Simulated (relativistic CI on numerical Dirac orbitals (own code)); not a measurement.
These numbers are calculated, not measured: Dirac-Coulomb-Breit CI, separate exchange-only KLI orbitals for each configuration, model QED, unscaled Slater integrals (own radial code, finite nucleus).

The strongest absorption lines from the ground level of an ion, among the configurations computed and to levels below about 566 eV (vacuum wavelength in nm, gf): 2.2579 (6.2), 2.2749 (0.27), 2.2932 (3.1), 2.2955 (0.081), 2.3144 (0.092), 2.3151 (1.7), 2.3459 (0.046), 2.3496 (0.055).

(1) Which ion is it?
A. Og LXXII
B. Sg LVIII
C. Cn LXIV
D. Og LXX

Answers

(1) D. Og LXX has 49 electrons and the ground level 4s²4p⁶4d¹⁰4f³ ⁴I°9/2; the strongest line goes to 4s²4p⁶4d⁹4f⁴ ⁴K11/2. The pattern of lines fixes the number of electrons, and along that sequence the line energies rise steadily with the charge (about as its square where n changes within one kind of shell, about linearly where n is kept but much faster in heavy ions where fine structure, which grows about as Z⁴, sets the gap, and irregularly where shells cross), which fixes Z. Configurations outside the model, such as inner-shell arrays, can give stronger lines. At this charge energies of transitions that change n are usually good to better than 1 %, and those within a shell (Δn = 0) to a few per cent.

LS names give the leading component of a level, which can be under half, so a name can repeat, a term be missing and a line seem to break the LS rules.

Cost: the calculation behind this took 2.2 s on one thread (processor not recorded).
